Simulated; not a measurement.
Species: Th22+. Configuration: [Xe] 4f12 6s2 (not the ground configuration). Method: scalar-relativistic Kohn-Sham, BLYP, spin-polarised, spherical densities, point nucleus; open shells are filled with parallel spins first (spin-orbit coupling, left out, can overturn this in heavy ions); computed with a radial shooting solver on a logarithmic mesh with Libxc functionals.

Unscreened Slater integrals over Kohn-Sham orbitals (eV). They are taken over the spin-up orbitals. Empty in this configuration: 5d.

integral    value
F0(6s,6s)  21.580
F0(6s,5p)  25.176
G1(6s,5p)  2.6669
F0(6s,5s)  25.656
G0(6s,5s)  1.7729
F0(6s,5d)  24.643
G2(6s,5d)  3.9756
F0(5p,5p)  34.411
F2(5p,5p)  18.587
F0(5p,5s)  35.816
G1(5p,5s)  23.981
F0(5p,5d)  32.819
F2(5p,5d)  17.406
G1(5p,5d)  21.909
G3(5p,5d)  13.979
F0(5s,5s)  37.508
F0(5s,5d)  33.969
G2(5s,5d)  16.039
F0(5d,5d)  31.492
F2(5d,5d)  16.762
F4(5d,5d)  11.601

Run time: the calculation behind this needed 0.3 s (wall time) on one thread of Arm Neoverse V2. The host was shared with other jobs, which can slow a run.
